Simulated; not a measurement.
Values are calculated unless marked as measured or tabulated.
Coulomb parameter of the 4d shell of the technetium ion Tc2+ in the model configuration [Kr] 4d3.5 5p1.5, as a second difference U = [E(n + 0.5) + E(n - 0.5) - 2 E(n)] / (0.5)^2 with all orbitals relaxed. "Bare": the charge of the atom changes with n. "Screened": the 5p shell takes up the change at fixed total charge, which measures U(4d,4d) + U(5p,5p) - 2 U(4d,5p). Code: a radial shooting solver on a logarithmic mesh with Libxc functionals. Model: scalar-relativistic Kohn-Sham, PBEsol, spin-unpolarised, spherical densities, finite nucleus; Fermi nuclear charge, rms radius 4.4112 fm. Estimate both.

Answer. U(bare) = 12.440 eV, U(screened by 5p) = 2.577 eV, against the Slater integral F0(4d,4d) = 16.251 eV with frozen orbitals.

Run times: 5 timed runs behind this needed 0.11 s of wall time each, on one thread (processor not recorded).
